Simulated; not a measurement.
`CN(C)c1cc(F)c(-c2cc(F)c(-c3cc(F)c(-c4cc(F)c(C#N)s4)s3)s2)s1` with charge +1. The state is a doublet with charge 1. Geometry PBE-D4/def2-SVP, that of the neutral singlet; atoms count from 1.

Cartesian coordinates in Å:
```
C 7.213 -2.381 -0.260
N 5.928 -3.031 -0.429
C 5.828 -4.474 -0.318
C 4.799 -2.264 -0.330
C 4.701 -0.875 -0.215
C 3.349 -0.463 -0.182
F 3.000 0.828 -0.081
C 2.388 -1.470 -0.250
C 0.960 -1.377 -0.231
C 0.023 -2.410 -0.332
C -1.302 -1.933 -0.267
F -2.360 -2.754 -0.344
C -1.439 -0.550 -0.120
C -2.643 0.221 -0.024
C -3.969 -0.220 -0.081
C -4.882 0.844 0.056
F -6.209 0.653 0.031
C -4.318 2.114 0.222
C -4.986 3.373 0.393
C -6.362 3.628 0.396
C -6.642 4.996 0.597
F -7.881 5.481 0.639
C -5.518 5.815 0.750
C -5.485 7.206 0.962
N -5.455 8.370 1.141
S -4.062 4.843 0.637
S -2.571 1.961 0.203
S 0.158 0.179 -0.059
S 3.210 -3.027 -0.357
H 7.298 -1.509 -0.941
H 8.019 -3.093 -0.516
H 7.377 -2.019 0.783
H 5.621 -4.818 0.724
H 5.013 -4.851 -0.972
H 6.772 -4.937 -0.661
H 5.543 -0.178 -0.154
H 0.277 -3.471 -0.450
H -4.264 -1.266 -0.217
H -7.129 2.860 0.258
```

Single mean-field runs in def2-TZVP are fitted with def2-universal-jkfit.

(1) Estimate the Mulliken populations of the heavy atoms from the PBE0/def2-TZVP orbitals of the program.

(2) Where does the spin sit?

(3) And the Mayer bond orders between heavy atoms (over 0.3)?

Results:

(1) 
| atom | charge (e) | spin (α − β) |
| --- | --- | --- |
| C1 | -0.34 | -0.01 |
| N2 | 0.00 | 0.12 |
| C3 | -0.33 | -0.01 |
| C4 | 0.15 | 0.05 |
| C5 | -0.28 | 0.07 |
| C6 | 0.28 | 0.03 |
| F7 | -0.16 | 0.00 |
| C8 | -0.11 | 0.13 |
| C9 | 0.15 | 0.04 |
| C10 | -0.23 | 0.07 |
| C11 | 0.30 | 0.01 |
| F12 | -0.16 | 0.00 |
| C13 | -0.04 | 0.16 |
| C14 | 0.13 | -0.02 |
| C15 | -0.30 | 0.11 |
| C16 | 0.33 | -0.04 |
| F17 | -0.16 | 0.00 |
| C18 | 0.02 | 0.18 |
| C19 | 0.07 | -0.06 |
| C20 | -0.31 | 0.10 |
| C21 | 0.29 | -0.05 |
| F22 | -0.14 | 0.00 |
| C23 | 0.12 | 0.13 |
| C24 | -0.28 | -0.05 |
| N25 | 0.03 | 0.07 |
| S26 | 0.10 | 0.01 |
| S27 | 0.04 | -0.01 |
| S28 | 0.06 | -0.03 |
| S29 | 0.01 | -0.02 |
Mulliken values depend strongly on the basis.

(2) Summed by element: C 0.85, N 0.19, F 0.00, S -0.06, H 0.01, of 1 unpaired in all. Largest on single atoms: C18 0.18, C13 0.16, C8 0.13.

(3) C1–N2 0.94 (1.45 Å); N2–C3 0.95 (1.45 Å); N2–C4 1.32 (1.37 Å); C4–C5 1.33 (1.40 Å); C4–S29 1.18 (1.76 Å); C5–C6 1.46 (1.41 Å); C6–F7 1.07 (1.34 Å); C6–C8 1.27 (1.39 Å); C8–C9 1.14 (1.43 Å); C8–S29 1.20 (1.76 Å); C9–C10 1.28 (1.40 Å); C9–S28 1.23 (1.76 Å); C10–C11 1.47 (1.41 Å); C11–F12 1.07 (1.34 Å); C11–C13 1.28 (1.40 Å); C13–C14 1.09 (1.43 Å); C13–S28 1.22 (1.76 Å); C14–C15 1.35 (1.40 Å); C14–S27 1.24 (1.76 Å); C15–C16 1.39 (1.41 Å); C16–F17 1.07 (1.34 Å); C16–C18 1.31 (1.40 Å); C18–C19 1.03 (1.44 Å); C18–S27 1.23 (1.75 Å); C19–C20 1.40 (1.40 Å); C19–S26 1.28 (1.75 Å); C20–C21 1.35 (1.41 Å); C21–F22 1.17 (1.33 Å); C21–C23 1.41 (1.40 Å); C23–C24 0.99 (1.41 Å); C23–S26 1.20 (1.75 Å); C24–N25 2.96 (1.18 Å).
